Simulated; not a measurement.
Reaction (redistribution): `[OH][SnH]([Cl])[Br]` + `CO[Si@@H](O)[Si@@H](O)Cl` → `C[O][SnH]([OH])[Br]` + `O[Si@@H](Cl)[Si@@H](O)Cl`

Computed with an electronic-structure code on PBE0-D4/def2-TZVP structures; ΔE is electronic, products minus reactants. CCSD(T)/CBS is the MP2 limit (def2-TZVPP, def2-QZVPP) plus CCSD(T) − MP2 in def2-TZVPP, frozen cores. DFT in def2-TZVPP. def2 core potentials past Kr. For Br, Sn outer-core shells are correlated without core-valence functions, which leaves a few kJ/mol of doubt a bond. Scalar relativity is left out up to krypton. One conformer a species, not always the lowest.

| level | ΔE (kJ/mol) |
| --- | --- |
| ωB97M-V | 63.4 |
| MP2/def2-TZVPP | 59.8 |
| CCSD/def2-TZVPP | 65.1 |
| SCS-MP2/def2-QZVPP | 61.3 |

What does CCSD(T)/CBS give? (Best estimate.)

The calculation gave: +59.8 kJ/mol. The listed levels differ from it by 3.6, 0.0, 5.3, 1.5 kJ/mol.

Largest T1 diagnostic among the species: 0.012.

From PBE to PBE0 (25 % exact exchange), in def2-TZVPP and without D4, ΔE moves by +7.0 kJ/mol. In def2-TZVPP, CCSD(T) changes the Hartree–Fock value by −19.5 kJ/mol (the triples alone add −3.5 kJ/mol) and MP2 changes it by −21.3 kJ/mol.

CCSD(T)/CBS has its own doubt, a few kJ/mol and more with outer-core shells, so smaller differences from it don't rank the levels.

Wall-clock times of runs on species here (6 to 14 atoms): PBE0-D4/def2-TZVPP single point (4 runs), 1.8 to 8.5 s each on 2 to 4 threads, plus one NVIDIA H100 GPU for 2 of the runs; PBE0-D4/def2-TZVP vibrational analysis, 98 s on 4 threads. They ran on AMD EPYC 7R13 or Arm Neoverse V1. The hosts and some GPUs were shared with other jobs. The program was a development build.
